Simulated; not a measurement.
The numbers below are computed, except where a source is named.
Bk IV, 94 electrons, occupied as [Rn] 5f7.75 6f0.25 (fractional occupations, a model configuration).

Code: a radial shooting solver on a logarithmic mesh with Libxc functionals. Model: Dirac Kohn-Sham, LDA (Slater exchange, Perdew-Wang correlation), spin-unpolarised, spherical densities, point nucleus; open shells fill j = l - 1/2 first.

Energy parts (Ry):
total: -64423.2051
kinetic: 81675.4610
electron-nucleus: -168705.6137
Hartree: 23631.3498
exchange-correlation: -1024.4022

Orbitals (lengths in bohr, moments of r in powers of bohr; r(max) is where P^2 peaks):
| orbital | occ. | eigenvalue (Ry) | <r> | <r^2> | r(max) | small-component weight |
|---|---|---|---|---|---|---|
| 1s1/2 | 2 | -9697.783 | 0.01258 | 0.0002241 | 0.007339 | 1.45e-01 |
| 2s1/2 | 2 | -1850.297 | 0.05196 | 0.003274 | 0.04466 | 3.45e-02 |
| 2p1/2 | 2 | -1786.892 | 0.04177 | 0.002230 | 0.03137 | 3.46e-02 |
| 2p3/2 | 4 | -1419.597 | 0.05271 | 0.003389 | 0.04099 | 2.86e-02 |
| 3s1/2 | 2 | -476.5025 | 0.1357 | 0.02124 | 0.1265 | 1.19e-02 |
| 3p1/2 | 2 | -447.7586 | 0.1271 | 0.01898 | 0.1167 | 1.19e-02 |
| 3p3/2 | 4 | -361.9505 | 0.1467 | 0.02505 | 0.1357 | 1.01e-02 |
| 3d3/2 | 4 | -317.5303 | 0.1261 | 0.01866 | 0.1038 | 9.98e-03 |
| 3d5/2 | 6 | -300.6825 | 0.1318 | 0.02025 | 0.1088 | 9.55e-03 |
| 4s1/2 | 2 | -126.6827 | 0.2935 | 0.09744 | 0.2807 | 4.42e-03 |
| 4p1/2 | 2 | -113.5610 | 0.2910 | 0.09656 | 0.2762 | 4.31e-03 |
| 4p3/2 | 4 | -90.57425 | 0.3291 | 0.1230 | 0.3126 | 3.62e-03 |
| 4d3/2 | 4 | -70.03138 | 0.3236 | 0.1206 | 0.2994 | 3.41e-03 |
| 4d5/2 | 6 | -65.89118 | 0.3346 | 0.1288 | 0.3096 | 3.25e-03 |
| 4f5/2 | 6 | -38.80609 | 0.3190 | 0.1186 | 0.2596 | 2.91e-03 |
| 4f7/2 | 8 | -37.67934 | 0.3244 | 0.1225 | 0.2640 | 2.84e-03 |
| 5s1/2 | 2 | -30.53543 | 0.6009 | 0.4039 | 0.5746 | 1.50e-03 |
| 5p1/2 | 2 | -25.23334 | 0.6211 | 0.4335 | 0.5880 | 1.40e-03 |
| 5p3/2 | 4 | -19.40841 | 0.7017 | 0.5529 | 0.6615 | 1.15e-03 |
| 5d3/2 | 4 | -11.70197 | 0.7726 | 0.6779 | 0.7048 | 9.38e-04 |
| 5d5/2 | 6 | -10.83448 | 0.8003 | 0.7275 | 0.7282 | 8.82e-04 |
| 5f5/2 | 6 | -2.54634 | 1.140 | 1.566 | 0.8828 | 4.62e-04 |
| 5f7/2 | 1.75 | -2.42891 | 1.171 | 1.655 | 0.9004 | 4.41e-04 |
| 6s1/2 | 2 | -6.19432 | 1.311 | 1.920 | 1.206 | 3.73e-04 |
| 6p1/2 | 2 | -4.60272 | 1.450 | 2.359 | 1.305 | 3.03e-04 |
| 6p3/2 | 4 | -3.62634 | 1.682 | 3.168 | 1.504 | 2.25e-04 |
| 6d3/2 | 0 | -1.86579 | 2.287 | 5.933 | 1.952 | 1.17e-04 |
| 6d5/2 | 0 | -1.78564 | 2.379 | 6.415 | 2.034 | 1.08e-04 |
| 6f5/2 | 0.25 | -0.74413 | 4.852 | 26.41 | 4.329 | 2.77e-05 |
| 6f7/2 | 0 | -0.73940 | 4.899 | 26.91 | 4.384 | 2.79e-05 |
| 7s1/2 | 0 | -1.81860 | 3.010 | 10.06 | 2.768 | 7.73e-05 |
| 7p1/2 | 0 | -1.43441 | 3.477 | 13.46 | 3.181 | 5.95e-05 |
| 7p3/2 | 0 | -1.26484 | 3.920 | 17.08 | 3.637 | 4.87e-05 |
| 7f5/2 | 0 | -0.44293 | 8.569 | 83.75 | 8.902 | 1.68e-05 |
| 7f7/2 | 0 | -0.44014 | 8.632 | 84.94 | 8.967 | 1.69e-05 |

The highest occupied level is 6f5/2 at -10.124 eV. The configuration is held as typed, so some empty levels lie below it. The density falls to 0.001 e/bohr^3 at r = 3.51 bohr. Summed over all electrons, <r^2> = 55.32 bohr^2, which gives a Langevin (diamagnetic) susceptibility term of -43.8 x 10^-6 cm^3/mol.

Cost: the calculation behind this needed 0.3 s of wall time on one thread (processor not recorded).
